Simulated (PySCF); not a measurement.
Ds⁷⁰⁺ (darmstadtium, charge +70) across methods

[Kr] 4d4, high-spin 5D determinant. All numbers are calculated (PySCF 2.14, scalar relativity by spin-free X2C-1e, in an uncontracted even-tempered set (17 s from 13 bohr⁻², ratio 2.5; 14 p from 17 bohr⁻², ratio 2.5; 8 d from 17 bohr⁻², ratio 2.5; 4 f from 70 bohr⁻², ratio 2.7; 3 g from 100 bohr⁻², ratio 2.7)).

```json
{"method": "r2SCAN", "E (hartree)": "-40420.75", "mean ε 4p α (eV)": "-5799.9", "mean ε 4p β (eV)": "-5775.2", "mean ε 4d α (eV)": "-5184.7", "Σ⟨r²⟩ (bohr²)": "1.059", "⟨S²⟩": "6.000"}
{"method": "LDA", "E (hartree)": "-40396.14", "mean ε 4p α (eV)": "-5787.9", "mean ε 4p β (eV)": "-5770.6", "mean ε 4d α (eV)": "-5180.2", "Σ⟨r²⟩ (bohr²)": "1.059", "⟨S²⟩": "6.000"}
{"method": "PBE0", "E (hartree)": "-40421.19", "mean ε 4p α (eV)": "-5809.0", "mean ε 4p β (eV)": "-5783.1", "mean ε 4d α (eV)": "-5193.9", "Σ⟨r²⟩ (bohr²)": "1.059", "⟨S²⟩": "6.000"}
{"method": "PBE", "E (hartree)": "-40423.46", "mean ε 4p α (eV)": "-5789.8", "mean ε 4p β (eV)": "-5770.8", "mean ε 4d α (eV)": "-5181.3", "Σ⟨r²⟩ (bohr²)": "1.059", "⟨S²⟩": "6.000"}
{"method": "B3LYP", "E (hartree)": "-40421.67", "mean ε 4p α (eV)": "-5805.0", "mean ε 4p β (eV)": "-5780.8", "mean ε 4d α (eV)": "-5191.4", "Σ⟨r²⟩ (bohr²)": "1.059", "⟨S²⟩": "6.000"}
{"method": "PW91", "E (hartree)": "-40425.79", "mean ε 4p α (eV)": "-5790.1", "mean ε 4p β (eV)": "-5771.4", "mean ε 4d α (eV)": "-5181.6", "Σ⟨r²⟩ (bohr²)": "1.059", "⟨S²⟩": "6.000"}
{"method": "UHF", "E (hartree)": "-40412.06490", "mean ε 4p α (eV)": "-5864.6", "mean ε 4p β (eV)": "-5817.5", "mean ε 4d α (eV)": "-5230.0", "Σ⟨r²⟩ (bohr²)": "1.059", "⟨S²⟩": "6.000"}
```

Spin-orbit coupling is strong in this species (close to jj coupling), so the high-spin LS determinant is a model state, not a physical level.

Timing: 7 timed runs behind this took 1.3 to 15 s of wall time each (median 3.1 s), on one thread of Intel Xeon 6975P-C. The hosts were shared with other jobs. Work shared with other runs, such as the integrals, isn't counted.
